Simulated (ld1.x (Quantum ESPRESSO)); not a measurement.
# Building the PAW potential for neodymium (Nd) (PBE, scalar-relativistic).

```json
{
 "Element": "Nd (Z = 60)",
 "Generator": "ld1.x (Quantum ESPRESSO) 7.5",
 "Type": "PAW",
 "Functional": "PBE",
 "Relativity": "scalar-relativistic",
 "Frozen core": "[Kr] 4d10",
 "Valence charge": "14",
 "Reference configuration": "4f4 5s2 5p6 5d0 6s1.5 6p0.5",
 "Partial waves": "5s (bound): rcut 2.40, rcutus 2.60 bohr; 6s (bound): rcut 2.40, rcutus 2.60 bohr; 5p (bound): rcut 2.35, rcutus 2.85 bohr; 6p (bound): rcut 2.35, rcutus 2.85 bohr; 5d (bound, empty): rcut 1.95, rcutus 2.65 bohr; 5d channel at 0.35 Ry: rcut 1.95, rcutus 2.65 bohr; 4f (bound): rcut 1.20, rcutus 1.35 bohr; 4f channel at 0.15 Ry: rcut 1.20, rcutus 1.35 bohr",
 "Local potential": "all-electron potential smoothed inside 1.35 bohr (lloc = -1)",
 "Core correction": "Bessel-smoothed model core inside 0.80 bohr",
 "Augmentation charge": "BESSEL, radius 1.10 bohr"
}
```

(1) Is the overlap operator S = 1 + Σ q|β⟩⟨β| positive definite (Bessel basis up to 400 Ry)?

Results:

(1) No: its lowest eigenvalue is -0.442, in the p channel, so the generalised eigenproblem breaks down once the basis is large enough.

Its largest configuration-test error is -5.8 meV (4f4 5s2 5p6 5d0 6s1 6p0). Test run stopped at test 3 of 7 (negative rho).

The ghost test of this file was not conclusive. Its overlap operator is not positive definite in a basis up to 400 Ry (lowest eigenvalue s -0.02, p -0.44), so the file is unfit for use: the generalised eigenproblem breaks down once the basis is large enough, and its test numbers describe a broken file.

Run time: the calculation behind this needed 6.5 s on one thread (processor not recorded).
